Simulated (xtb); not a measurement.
Someone meant to run GFN2-xTB run with xtb 6.7.1 on F₂Y (SMILES [F][Y][F]), doublet, at a GFN2-xTB geometry (such geometries of metal compounds can be far from the true shape) (the multiplicity is a formal guess).

Input for xtb:
```
$ xtb mol.xyz --gfn 2 --chrg 0 --uhf 1 --json

# file mol.xyz
3

Y     0.45016088    0.26732918    0.10553407
F    -1.35047617    0.49545990   -1.35079450
Ff    -0.60022097   -1.65388637    0.89348020
```

It wrote (shortened):

```
########################################################################
[ERROR] Program stopped due to fatal error
-2- reading geometry input 'mol.xyz' failed
-1- Error: Cannot map symbol to atomic number
 --> mol.xyz:5:1-2
  |
5 | Ff    -0.60022097   -1.65388637    0.89348020
  | ^^ unknown element
  |
########################################################################
```

Problem. What went wrong, and how is it mended?

Solution. The element symbol of atom 3 was typed as Ff. The program stops before any SCF cycle: `-1- Error: Cannot map symbol to atomic number`. Mend: type F.
```diff
-Ff    -0.60022097   -1.65388637    0.89348020
+F     -0.60022097    -1.65388637     0.89348020
```
The mended run converges to -10.78865 Eh.
